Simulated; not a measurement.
Minus the highest occupied eigenvalue as an estimate of the ionisation energy, Pu20+ to Pu39+. The LB94 potential has the -1/r tail that LDA and GGA lack but no energy functional. Calculated with a radial shooting solver on a logarithmic mesh with Libxc functionals: non-relativistic Kohn-Sham, LB94 model potential, spin-polarised, spherical densities, point nucleus; open shells are filled with parallel spins first (spin-orbit coupling, left out, can overturn this in heavy ions); relativity is left out, which matters for an element this heavy.

species           configuration     HOMO  -e(HOMO) (eV)  <r> (bohr)  IE, NIST (eV)    kind
Pu20+             [Xe] 4f14 5d6  5d down         511.61       0.764            503  theory
Pu21+             [Xe] 4f14 5d5    5d up         544.08       0.759            532  theory
Pu22+             [Xe] 4f14 5d4    5d up         574.12       0.752            575  theory
Pu23+             [Xe] 4f14 5d3    5d up         604.58       0.744            605  theory
Pu24+             [Xe] 4f14 5d2    5d up         635.48       0.737            637  theory
Pu25+             [Xe] 4f14 5d1    5d up         666.83       0.730            668  theory
Pu26+                 [Xe] 4f14       5p         800.85       0.691            820  theory
Pu27+    [Kr] 4d10 4f14 5s2 5p5  5p down         834.33       0.685            850  theory
Pu28+    [Kr] 4d10 4f14 5s2 5p4  5p down         868.28       0.679            890  theory
Pu29+    [Kr] 4d10 4f14 5s2 5p3    5p up         904.22       0.677            930  theory
Pu30+    [Kr] 4d10 4f14 5s2 5p2    5p up         938.67       0.671           1030  theory
Pu31+    [Kr] 4d10 4f14 5s2 5p1    5p up         973.58       0.666           1070  theory
Pu32+        [Kr] 4d10 4f14 5s2       5s         1068.1       0.649           1180  theory
Pu33+        [Kr] 4d10 4f14 5s1    5s up         1104.7       0.646           1220  theory
Pu34+            [Kr] 4d10 4f14       4f         1455.7       0.323           1340  theory
Pu35+            [Kr] 4d10 4f13  4f down         1521.8       0.319           1420  theory
Pu36+            [Kr] 4d10 4f12  4f down         1589.0       0.316           1500  theory
Pu37+            [Kr] 4d10 4f11  4f down         1657.1       0.313           1580  theory
Pu38+            [Kr] 4d10 4f10  4f down         1726.2       0.310           1660  theory
Pu39+             [Kr] 4d10 4f9  4f down         1796.3       0.307           1740  theory

Reference values: NIST Atomic Spectra Database (exp. = measured, semi-emp. = semi-empirical, theory = theoretical value adopted there). Relativity is left out here, which matters for elements this heavy. Open shells are spherical and high-spin; term and fine-structure splittings are not resolved. For the highly charged ions the gap to NIST does not measure LB94 alone. Relativity, which these runs lack, binds the s electron of Pu33+ more strongly by about 21 eV (Dirac minus Schroedinger energy of a one-electron ion with the same level; inner penetration adds to it), while NIST minus -e(HOMO) is 115.28 eV. Steps in the NIST column where removal passes from j = l + 1/2 to j = l - 1/2 have no counterpart in these runs.

Run times: 20 timed runs behind this took 0.33 to 0.47 s of wall time each (median 0.41 s), on one thread (processor not recorded).
